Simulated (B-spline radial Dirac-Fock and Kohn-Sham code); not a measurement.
Photoemission from Cf⁴⁺ at 1700 eV, detector at θ = 30°, φ = 0°

System: californium as Cf⁴⁺, configuration [Rn] 5f8. Calculated with a B-spline atomic structure program, using Dirac-Hartree-Slater photoionisation with a Latter tail; cross sections with all multipoles, angular parameters from the dipole term and its interference with E2. Thresholds are orbital energies of the model. For linearly polarised light dσ/dΩ = σ/(4π) [1 + β P₂(cos θ) + (δ + γ cos²θ) sin θ cos φ], with θ from the polarisation vector and φ the angle between the beam and the projection of the electron momentum on the plane normal to the polarisation. The dipole factor is 1 + βP₂ and the non-dipole term is the rest of the bracket. Open shells are filled statistically over j.

```
subshell  threshold (eV)  σ (kb)      β      γ       δ  dipole factor  non-dipole term  dσ/dΩ (kb/sr)
   4p1/2          1662.3    16.7  -0.61  -0.73   0.354          0.621           -0.098          0.695
   4p3/2          1324.5    98.4   0.57   0.28   0.115          1.356           +0.161           11.9
   4d3/2          1038.4     144   0.48   0.19   0.079          1.301           +0.112           16.2
   4d5/2           977.3     220   0.87   0.20   0.048          1.541           +0.100           28.7
   4f5/2           598.9     294   0.89   0.00   0.048          1.559           +0.023           37.0
   4f7/2           582.0     373   0.92   0.01   0.051          1.575           +0.027           47.5
      5s           462.9    9.00   1.45   0.75   0.002          1.904           +0.283           1.57
   5p1/2           389.1    7.90   1.26   0.74  -0.006          1.785           +0.275           1.30
   5p3/2           302.2    30.2   1.23   0.35   0.003          1.767           +0.131           4.57
   5d3/2           192.7    33.5   1.02   0.08  -0.001          1.637           +0.030           4.44
   5d5/2           179.5    49.1   1.29   0.03   0.001          1.805           +0.013           7.10
   5f5/2           58.38    17.2   1.08   0.07   0.048          1.677           +0.052           2.37
   5f7/2           56.33    21.5   1.09   0.08   0.050          1.683           +0.056           2.98
      6s           106.9    2.19   1.50   0.69   0.001          1.941           +0.259          0.384
   6p1/2           83.58    1.71   1.38   0.67  -0.015          1.860           +0.242          0.287
   6p3/2           67.68    5.58   1.30   0.31  -0.004          1.813           +0.113          0.855
```
